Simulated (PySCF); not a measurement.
Results of a calculation; reference values are marked as such.
GaSi3H9(+)

GaSi3H9(+) is a small molecule, charge +1, doublet. The structure, one conformer, was relaxed in the gas phase by PBE0-D3(BJ)/def2-SVP. No frequency run checks that it is a minimum.

SMILES: [SiH3][Ga]([SiH3])[SiH3] (charge +1)

Coordinates in Å:
```
Ga1     0.256   -0.288   -0.392
Si2    -1.702    0.773   -1.486
Si3     2.147   -1.789   -0.274
Si4    -0.460    1.055    1.748
H5     -1.832    0.068   -2.794
H6     -1.346    2.212   -1.613
H7     -2.855    0.543   -0.575
H8      2.404   -2.310   -1.644
H9      1.732   -2.855    0.680
H10     3.278   -0.976    0.255
H11    -1.389    2.150    1.374
H12    -1.091   -0.087    2.467
H13     0.868    1.486    2.261
```

EPR values by unrestricted B3LYP, IGLO-III on Si, def2-TZVP-core on Ga, pcH-1 on H (-core: s and p functions uncontracted, three tight s functions added).

Predict g and the largest hyperfine couplings. Where does the spin sit?

g = 1.9702, 2.0047, 2.0492. The spin sits on Si4 (48 %, bonded to 1 Ga + 3 H), Ga1 (28 %, bonded to 3 Si) by Mulliken populations.
```
atom  isotope  isotropic (MHz)  dipolar, principal values (MHz)
 Si4     29Si           -106.3               -104.3, 51.1, 53.2
 Ga1     69Ga            -91.7            -104.7, -102.9, 207.6
  H5       1H            100.4                   -4.0, 1.0, 2.9
 Si2     29Si            -50.8                -41.6, 19.3, 22.3
 H13       1H             58.4                   -6.9, 1.5, 5.5
 H12       1H             36.2                   -6.6, 1.1, 5.5
```

How do the isotropic couplings move with BHandHLYP?

Si4 -106.3 to -117.1 MHz, Ga1 -91.7 to -169.4 MHz, H5 100.4 to 97.4 MHz, Si2 -50.8 to -58.4 MHz.

Hyperfine couplings lack scalar relativity, which matters from Cu on.

The 2 runs behind this took 7 min in all, one thread each of Arm Neoverse V1 on a shared host, launched as `OMP_NUM_THREADS=1 python cluster_run.py task.json out`.
